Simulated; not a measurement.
Correlation energies from several functionals, in hartree. Species: Hs15+ [Rn] 5f7; Cm3+ [Rn] 5f7; Am2+ [Rn] 5f7; C3+ [He] 2s1. Calculated with a radial shooting solver on a logarithmic mesh with Libxc functionals: non-relativistic Kohn-Sham, PBE, spin-polarised, spherical densities, point nucleus. Every spin shell is full or empty, so the densities are truly spherical. Functionals are evaluated on that one density, not self-consistently.

[
 {"functional": "PW92", "Hs15+": "-10.646", "Cm3+": "-10.023", "Am2+": "-9.9571", "C3+": "-0.20312"},
 {"functional": "Chachiyo", "Hs15+": "-10.542", "Cm3+": "-9.9128", "Am2+": "-9.8470", "C3+": "-0.19951"},
 {"functional": "PBE", "Hs15+": "-6.2561", "Cm3+": "-5.9755", "Am2+": "-5.9408", "C3+": "-0.056357"},
 {"functional": "PBEsol", "Hs15+": "-6.9796", "Cm3+": "-6.6640", "Am2+": "-6.6259", "C3+": "-0.072705"},
 {"functional": "PW91", "Hs15+": "-6.7322", "Cm3+": "-6.4023", "Am2+": "-6.3633", "C3+": "-0.067603"},
 {"functional": "AM05", "Hs15+": "-10.093", "Cm3+": "-9.4838", "Am2+": "-9.4194", "C3+": "-0.17775"},
 {"functional": "OP (B88)", "Hs15+": "-5.2609", "Cm3+": "-5.0635", "Am2+": "-5.0377", "C3+": "-0.075888"},
 {"functional": "TPSS", "Hs15+": "-6.2545", "Cm3+": "-5.9726", "Am2+": "-5.9378", "C3+": "-0.054570"},
 {"functional": "SCAN", "Hs15+": "-6.3092", "Cm3+": "-6.0261", "Am2+": "-5.9934", "C3+": "-0.054716"},
 {"functional": "r2SCAN", "Hs15+": "-6.3168", "Cm3+": "-6.0363", "Am2+": "-6.0045", "C3+": "-0.054809"},
 {"functional": "B95", "Hs15+": "-8.0379", "Cm3+": "-7.4833", "Am2+": "-7.4249", "C3+": "-0.073136"},
 {"functional": "Tao-Mo", "Hs15+": "-6.1477", "Cm3+": "-5.8616", "Am2+": "-5.8263", "C3+": "-0.039256"}
]

Timing: 4 timed runs behind this needed 0.05 to 0.22 s of wall time each, on one thread (processor not recorded).
